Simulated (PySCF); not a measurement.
NMR parameters of cyclo-(Me2SnNH)2

cyclo-(Me2SnNH)2, C4H14N2Sn2, point group C1.

Geometry:
```json
{"atom": "Sn1", "x (Å)": "-0.498", "y (Å)": "0.119", "z (Å)": "1.452"}
{"atom": "C2", "x (Å)": "-2.137", "y (Å)": "1.387", "z (Å)": "2.039"}
{"atom": "C3", "x (Å)": "0.356", "y (Å)": "-0.944", "z (Å)": "3.117"}
{"atom": "N4", "x (Å)": "0.859", "y (Å)": "1.056", "z (Å)": "0.211"}
{"atom": "Sn5", "x (Å)": "0.486", "y (Å)": "-0.126", "z (Å)": "-1.440"}
{"atom": "C6", "x (Å)": "-0.375", "y (Å)": "0.949", "z (Å)": "-3.093"}
{"atom": "C7", "x (Å)": "2.119", "y (Å)": "-1.385", "z (Å)": "-2.060"}
{"atom": "N8", "x (Å)": "-0.862", "y (Å)": "-1.066", "z (Å)": "-0.195"}
{"atom": "H9", "x (Å)": "-3.060", "y (Å)": "0.796", "z (Å)": "2.130"}
{"atom": "H10", "x (Å)": "-1.928", "y (Å)": "1.868", "z (Å)": "3.005"}
{"atom": "H11", "x (Å)": "-2.276", "y (Å)": "2.161", "z (Å)": "1.271"}
{"atom": "H12", "x (Å)": "1.044", "y (Å)": "-1.712", "z (Å)": "2.739"}
{"atom": "H13", "x (Å)": "-0.437", "y (Å)": "-1.428", "z (Å)": "3.706"}
{"atom": "H14", "x (Å)": "0.907", "y (Å)": "-0.252", "z (Å)": "3.771"}
{"atom": "H15", "x (Å)": "1.809", "y (Å)": "1.258", "z (Å)": "0.515"}
{"atom": "H16", "x (Å)": "0.415", "y (Å)": "1.449", "z (Å)": "-3.672"}
{"atom": "H17", "x (Å)": "-1.073", "y (Å)": "1.705", "z (Å)": "-2.708"}
{"atom": "H18", "x (Å)": "-0.916", "y (Å)": "0.259", "z (Å)": "-3.758"}
{"atom": "H19", "x (Å)": "2.984", "y (Å)": "-0.771", "z (Å)": "-2.351"}
{"atom": "H20", "x (Å)": "2.403", "y (Å)": "-2.042", "z (Å)": "-1.227"}
{"atom": "H21", "x (Å)": "1.818", "y (Å)": "-2.000", "z (Å)": "-2.920"}
{"atom": "H22", "x (Å)": "-1.800", "y (Å)": "-1.327", "z (Å)": "-0.490"}
```

GIAO calculations in PySCF on the PBE0-D3(BJ)/def2-SVP structure: isolated species, scalar relativity only through the core potential, equivalent atoms averaged; basis pcSseg-1 (def2-TZVP on Sn).

Question: Give the isotropic shieldings (ppm) with B3LYP, PBE0.

Answer: 
```
                                         atoms                            environment  B3LYP   PBE0
                                         N4/N8             nitrogen bonded to 2 Sn, H  213.7  222.7
                                   C2/C3/C6/C7               carbon bonded to Sn, 3 H  176.8  182.9
H9/H10/H11/H12/H13/H14/H16/H17/H18/H19/H20/H21      hydrogen on a carbon bonded to Sn  30.93  30.84
                                       H15/H22  hydrogen on a nitrogen bonded to 2 Sn  31.34  31.31
                            HOMO–LUMO gap (eV)                                      –   5.51   6.02
```

Question: And the chemical shifts, against references computed in the same way?

Answer: 
```
                                         atoms  nucleus, reference  B3LYP   PBE0
                                         N4/N8            15N, NH3   49.9   43.0
                                   C2/C3/C6/C7            13C, TMS    2.4    1.5
H9/H10/H11/H12/H13/H14/H16/H17/H18/H19/H20/H21             1H, TMS   0.45   0.43
                                       H15/H22             1H, TMS   0.04  -0.04
```

Question: Which part of the shielding of N4/N8 depends on the functional?

Answer: Diamagnetic: B3LYP 326, PBE0 325 ppm; paramagnetic: B3LYP -113, PBE0 -102 ppm. The diamagnetic part, set mainly by inner electrons, hardly moves; the paramagnetic part goes with low-lying magnetically allowed excitations and carries the spread.

Sn is described by an effective core potential, so it has no shielding of its own here; spin–orbit effects on the atoms bonded to it, which can be large, are absent, and the values of these neighbours are rough. Experimental scales use liquid or dissolved standards, which lie at an offset from isolated NH3 (liquid NH3: subtract about 20 ppm).

Wall-clock times with 22 atoms in the input: B3LYP/pcSseg-1 Sn:def2-TZVP NMR shielding, 47 s; PBE0/pcSseg-1 Sn:def2-TZVP NMR shielding, 59 s. They ran on one thread of AMD EPYC 9R45. Each time covers all that its run computed. The hosts were shared with other jobs, which can slow a run.
